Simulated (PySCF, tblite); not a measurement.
Isomers of C7H13FSi. All values are computed: GFN2-xTB (tblite) harmonic vibrations without scaling, gas phase. The method is semi-empirical: single wavenumbers can be off by several per cent or more. Modes of hydrogen on silicon can be 10 to 20 % off. One conformer each.

Electronic energies: PBE0/pcSseg-1 single points on the GFN2-xTB geometries (PySCF, gas phase).

```
                       SMILES  electronic energy, lowest = 0 (kJ/mol)
C=C(C)[C@@H]1C[SiH2][C@@H]1CF                                   124.8
      C=C=C[C@@H](CCC)[SiH2]F                                     0.0
       C=C=C[C@H](CF)[SiH2]CC                                   159.5
     C=C(C)[Si@@H]1CCC[C@H]1F                                    30.6
          C=C=C[Si@@H](CF)CCC                                   149.2
       C=C=C[C@H](CF)CC[SiH3]                                   185.0
       C#CC[C@](F)(CC)[SiH2]C                                   167.5
       C=C=C[C@H](CF)C[SiH2]C                                   150.8
```

Question: How do GFN2-xTB zero-point energies change the relative energies?

Answer: 
| SMILES | ZPE (kJ/mol) | of it from modes above 1550 cm⁻¹ | electronic (kJ/mol) | with ZPE, lowest = 0 (kJ/mol) | lowest mode (cm⁻¹) | rings |
| --- | --- | --- | --- | --- | --- | --- |
| C=C=C[C@@H](CCC)[SiH2]F | 461.8 | 238.2 | 0.0 | 0.0 | 36 | 0 |
| C=C(C)[Si@@H]1CCC[C@H]1F | 474.1 | 239.4 | 30.6 | 43.0 | 21 | 1 |
| C=C(C)[C@@H]1C[SiH2][C@@H]1CF | 466.5 | 235.6 | 124.8 | 129.5 | 40 | 1 |
| C=C=C[Si@@H](CF)CCC | 462.1 | 241.2 | 149.2 | 149.5 | 23 | 0 |
| C=C=C[C@H](CF)C[SiH2]C | 456.1 | 237.3 | 150.8 | 145.1 | 32 | 0 |
| C=C=C[C@H](CF)[SiH2]CC | 457.4 | 236.9 | 159.5 | 155.2 | 33 | 0 |
| C#CC[C@](F)(CC)[SiH2]C | 456.9 | 240.6 | 167.5 | 162.6 | 53 | 0 |
| C=C=C[C@H](CF)CC[SiH3] | 452.8 | 232.1 | 185.0 | 176.0 | 32 | 0 |

The zero-point energies span 21.3 kJ/mol, from `C=C=C[C@H](CF)CC[SiH3]` to `C=C(C)[Si@@H]1CCC[C@H]1F`. The lowest isomer stays, but the order above it changes.

Question: And how do the electronic energies of GFN2-xTB itself compare?

Answer: `C=C=C[C@@H](CCC)[SiH2]F` 0.0; `C=C(C)[Si@@H]1CCC[C@H]1F` 95.8; `C=C(C)[C@@H]1C[SiH2][C@@H]1CF` 124.3; `C=C=C[Si@@H](CF)CCC` 232.9; `C=C=C[C@H](CF)C[SiH2]C` 197.7; `C=C=C[C@H](CF)[SiH2]CC` 202.8; `C#CC[C@](F)(CC)[SiH2]C` 189.1; `C=C=C[C@H](CF)CC[SiH3]` 183.5 kJ/mol, lowest = 0. Against the energies above, taken from the same isomer `C=C=C[C@@H](CCC)[SiH2]F`, the largest difference is 83.7 kJ/mol.

Question: What do entropy and thermal enthalpy add at 298.15 K and 1 bar (rigid rotor, harmonic oscillator, one conformer each)?

Answer: 
| SMILES | point group | symmetry number | S (J/(mol K)) | H − H(0) (kJ/mol) | ZPE + H − H(0) − TS (kJ/mol) |
| --- | --- | --- | --- | --- | --- |
| C=C=C[C@@H](CCC)[SiH2]F | C1 | 1 | 469.1 | 35.08 | 357.0 |
| C=C(C)[C@@H]1C[SiH2][C@@H]1CF | C1 | 1 | 430.5 | 31.30 | 369.4 |
| C=C=C[C@H](CF)C[SiH2]C | C1 | 1 | 468.9 | 35.40 | 351.7 |
| C=C=C[C@H](CF)[SiH2]CC | C1 | 1 | 476.5 | 35.63 | 351.0 |
| C#CC[C@](F)(CC)[SiH2]C | C1 | 1 | 459.4 | 35.81 | 355.7 |
| C=C=C[C@H](CF)CC[SiH3] | C1 | 1 | 467.3 | 34.64 | 348.1 |

Not tabulated: `C=C(C)[Si@@H]1CCC[C@H]1F` (lowest mode only 21 cm⁻¹); `C=C=C[Si@@H](CF)CCC` (lowest mode only 23 cm⁻¹).

Wall-clock times with 22 atoms in the input, where recorded: PBE0/pcSseg-1 NMR shielding in PySCF (8 runs), 45 s to 2.1 min each. They ran on one thread of various Arm Neoverse and Intel Xeon processors (where recorded). Each time covers all that its run computed. Some hosts were shared, so the times are rough.
